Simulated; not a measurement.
Gas-phase reaction in SMILES: C=C=C=O + 6 [H][H] (H2) -> 3 C (CH4) + O (H2O)
Geometries: B3LYP-D3(BJ)/def2-TZVP minima from the program. Unstable Hartree-Fock reference: C=C=C=O.

Quantity: energy of full hydrogenation (electronic energy difference), in kcal/mol. Cores are frozen in the correlated levels unless marked. No spin-orbit coupling. Non-relativistic. CBS(X,Y): correlation extrapolated as X^-3; Hartree-Fock from the larger set. The bracket is a focal-point correction in the basis named.

```csv
level,program,energy of full hydrogenation (kcal/mol)
PBE0/def2-SVP,unnamed code,(withheld)
PBE0-D3(BJ)/def2-TZVP,unnamed code + dftd3,-176.7
r2SCANh/def2-TZVPD,unnamed code,-171.8
PBE-QIDH/def2-TZVPD,unnamed code,-181.6
CCSD/6-31G,unnamed code,(withheld)
"RI-MP2/CBS(aug-cc-pVTZ,aug-cc-pVQZ)+[CCSD(T)-MP2]/aug-cc-pVTZ",unnamed code,(withheld)
```

Q: Fill in the missing entries.

A: 
- PBE0/def2-SVP, energy of full hydrogenation (kcal/mol): -180.1
- CCSD/6-31G, energy of full hydrogenation (kcal/mol): -157.3
- RI-MP2/CBS(aug-cc-pVTZ,aug-cc-pVQZ)+[CCSD(T)-MP2]/aug-cc-pVTZ, energy of full hydrogenation (kcal/mol): -173.4
